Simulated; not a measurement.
The numbers below are computed, except where a source is named.
Shift of the 1s eigenvalue on ionisation to the NIST ground configuration of the next ion, ion minus parent (eV) across the periodic table, ions of charge +3 in their NIST ground configurations, period by period with the f blocks last; some elements are not shown. Level of theory: Dirac Kohn-Sham, BLYP, spin-unpolarised, spherical densities, finite nucleus; open shells are shared between the two j in proportion to 2j + 1; Fermi nuclear charge, rms radius of each element as measured or else 0.836 A^(1/3) + 0.57 fm (a radial shooting solver on a logarithmic mesh with Libxc functionals).

B -68.86  C -25.83  N -29.03  O -33.70  F -35.85  Ne -37.92
Mg -41.93  Al -43.89  Si -17.47  P -18.76  S -18.90  Cl -20.01  Ar -21.11
K -22.21  Ca -23.30  Sc -24.38  Ti -20.56  V -21.08  Cr -21.62  Mn -22.17  Fe -22.72  Co -23.27  Ni -23.82  Cu -24.37  Zn -24.92  Ga -25.47  Ge -15.67  As -16.45  Se -15.60  Br -16.26  Kr -16.92
Rb -17.57  Sr -18.23  Zr -15.06  Nb -15.54  Mo -16.04  Tc -16.54  Ru -17.05  Rh -17.57  Pd -18.08  Ag -18.59  Cd -19.10  In -19.61  Sn -13.30  Sb -13.81  Te -12.87  I -13.32  Xe -13.77
Cs -14.21  Ba -14.66  Lu -21.77  Hf -13.86  Ta -14.21  W -14.56  Re -14.92  Os -15.29  Ir -15.66  Pt -16.03  Au -16.41  Hg -16.78  Tl -17.16  Pb -12.96  Bi -13.37  Po -11.97  At -12.31  Rn -12.66
Fr -13.01  Ra -13.35  Lr -18.55  Rf -10.54  Db -12.67  Sg -12.94  Bh -13.22  Hs -11.35
La -15.11  Ce -20.09  Pr -20.13  Nd -20.21  Pm -20.32  Sm -20.45  Eu -20.59  Gd -20.73  Tb -20.88  Dy -21.03  Ho -21.18  Er -21.33  Tm -21.48  Yb -21.62
Ac -13.70  Th -15.20  Pa -15.40  U -15.65  Np -15.91  Pu -16.17  Am -16.45  Cm -16.72  Bk -16.99  Cf -17.26  Es -17.52  Fm -17.79  Md -18.04  No -18.30

Time and hardware: 204 timed runs behind this took 0.02 to 3.4 s of wall time each (median 0.15 s), on one thread (processor not recorded).
